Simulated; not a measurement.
Values are calculated unless marked as measured or tabulated.
Db+, 104 electrons, occupied as [Rn] 5f14 6d2 7s1 7d1 (not the ground configuration). Code: a radial shooting solver on a logarithmic mesh with Libxc functionals. Model: Dirac Kohn-Sham, PBEsol, spin-unpolarised, spherical densities, finite nucleus; open shells fill j = l - 1/2 first; Fermi nuclear charge, rms radius 5.96 fm (estimated from 0.836 A^(1/3) + 0.57 fm).

Spin-orbit splittings of the eigenvalues, e(l+1/2) - e(l-1/2), with zeta = 2 splitting/(2l+1) and mean radii in bohr:

| shell | occ. | splitting (eV) | zeta (eV) | <r> j=l-1/2 | <r> j=l+1/2 |
|---|---|---|---|---|---|
| 2p | 6 | 7568 | 5045 | 0.03593 | 0.04810 |
| 3p | 6 | 1802 | 1202 | 0.1111 | 0.1328 |
| 3d | 10 | 331.8 | 132.7 | 0.1136 | 0.1197 |
| 4p | 6 | 499.9 | 333.3 | 0.2532 | 0.2938 |
| 4d | 10 | 85.88 | 34.35 | 0.2862 | 0.2975 |
| 4f | 14 | 24.53 | 7.008 | 0.2782 | 0.2835 |
| 5p | 6 | 135.4 | 90.28 | 0.5283 | 0.6119 |
| 5d | 10 | 19.73 | 7.891 | 0.6598 | 0.6872 |
| 5f | 14 | 3.338 | 0.9537 | 0.8876 | 0.9139 |
| 6p | 6 | 22.81 | 15.20 | 1.219 | 1.479 |
| 6d | 2 | 1.463 | 0.5852 | 2.117 | 2.254 |
| 7d | 1 | 0.1366 | 0.05466 | 6.699 | 6.907 |

Time and hardware: the run behind this took 0.21 s on one thread (processor not recorded).
